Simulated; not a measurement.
Reactions of `CO[SiH2]BO`.

Calculated with an electronic-structure code (gas phase, PBE0-D4/def2-TZVP geometries, no zero-point term in ΔE). CCSD(T)/CBS is the MP2 limit (def2-TZVPP, def2-QZVPP) plus CCSD(T) − MP2 in def2-TZVPP, frozen cores. This one scheme is used for every species. DFT in def2-TZVPP. For Mg outer-core shells are correlated without core-valence functions, which leaves a few kJ/mol of doubt a bond. One conformer a species, not always the lowest.

```json
{"reaction": "`CO[SiH2]BO` → `BO` + `CO[SiH]`", "HF/CBS(def2) (eV)": "1.48", "ωB97M-V (eV)": "1.57", "ωB97X-V (eV)": "1.77", "CCSD/CBS(def2) (eV)": "1.64", "CCSD(T)/CBS(def2) (eV)": "1.67"}
{"reaction": "`CO[SiH2]BO` + `C[C]1([AlH2])C=C1` → `CO[SiH2][BH][AlH2]` + `CC1(O)C=C1`", "HF/CBS(def2) (eV)": "1.91", "ωB97M-V (eV)": "2.10", "ωB97X-V (eV)": "1.99", "CCSD/CBS(def2) (eV)": "2.03", "CCSD(T)/CBS(def2) (eV)": "2.07"}
{"reaction": "`CO[SiH2]BO` → `BOCO[SiH3]`", "HF/CBS(def2) (eV)": "0.10", "ωB97M-V (eV)": "0.32", "ωB97X-V (eV)": "0.32", "CCSD/CBS(def2) (eV)": "0.34", "CCSD(T)/CBS(def2) (eV)": "0.36"}
{"reaction": "`CO[SiH2]BO` + silanol → `CO[SiH2]O[SiH3]` + `BO`", "HF/CBS(def2) (eV)": "-1.87", "ωB97M-V (eV)": "-1.54", "ωB97X-V (eV)": "-1.50", "CCSD/CBS(def2) (eV)": "-1.59", "CCSD(T)/CBS(def2) (eV)": "-1.55"}
{"reaction": "`CO[SiH2]BO` + `[MgH][O][SiH3]` → `OB[SiH3]` + `C[O][Mg][O][SiH3]`", "HF/CBS(def2) (eV)": "-0.22", "ωB97M-V (eV)": "-0.12", "ωB97X-V (eV)": "-0.15", "CCSD/CBS(def2) (eV)": "-0.28", "CCSD(T)/CBS(def2) (eV)": "-0.26"}
{"reaction": "`CO[SiH2]BO` + CH₃SH → `CS[SiH2]BO` + CH₃OH", "HF/CBS(def2) (eV)": "0.58", "ωB97M-V (eV)": "0.43", "ωB97X-V (eV)": "0.44", "CCSD/CBS(def2) (eV)": "0.43", "CCSD(T)/CBS(def2) (eV)": "0.40"}
{"reaction": "`CO[SiH2]BO` + `B[CH2][AlH2]` → `B[SiH2]BO` + `CO[CH2][AlH2]`", "HF/CBS(def2) (eV)": "2.61", "ωB97M-V (eV)": "2.63", "ωB97X-V (eV)": "2.53", "CCSD/CBS(def2) (eV)": "2.62", "CCSD(T)/CBS(def2) (eV)": "2.62"}
{"reaction": "`CO[SiH2]BO` + `CSCO` → `CS[SiH2]BO` + `COCO`", "HF/CBS(def2) (eV)": "0.48", "ωB97M-V (eV)": "0.47", "ωB97X-V (eV)": "0.45", "CCSD/CBS(def2) (eV)": "0.49", "CCSD(T)/CBS(def2) (eV)": "0.48"}
{"reaction": "`CO[SiH2]BO` + BH₃ → `B[SiH2]BO` + CH₃OH", "HF/CBS(def2) (eV)": "1.29", "ωB97M-V (eV)": "1.12", "ωB97X-V (eV)": "1.09", "CCSD/CBS(def2) (eV)": "1.10", "CCSD(T)/CBS(def2) (eV)": "1.08"}
{"reaction": "`CO[SiH2]BO` → `C[SiH](O)BO`", "HF/CBS(def2) (eV)": "-0.81", "ωB97M-V (eV)": "-0.89", "ωB97X-V (eV)": "-0.84", "CCSD/CBS(def2) (eV)": "-0.92", "CCSD(T)/CBS(def2) (eV)": "-0.92"}
```

Largest T1 diagnostic: 0.016, for `B[SiH2]BO`.

Wall-clock times of runs on species here (4 to 13 atoms): PBE0-D4/def2-TZVPP single point (22 runs), 0.35 to 4.4 s each on 2 to 4 threads; B97M-V/def2-TZVPP single point (17 runs), 0.9 to 15 s each on 2 to 4 threads; wB97M-V/def2-TZVPP single point (22 runs), 1.1 to 18 s each on 2 to 4 threads; PBE0-D4/def2-TZVP relaxation (22 runs), 2 s to 2.4 min each on 2 to 4 threads; CCSD(T)/def2-QZVPP single point (5 runs), 4.6 to 87 s each on 2 to 4 threads, plus one NVIDIA H100 GPU for one of the runs; CCSD(T)/def2-TZVPP single point (22 runs), 0.85 s to 7.8 min each on 2 to 4 threads, plus one NVIDIA H100 GPU for one of the runs. They ran on various AMD EPYC, Arm Neoverse and Intel Xeon processors (where recorded). Some hosts and some GPUs were shared, and the program was a development build.
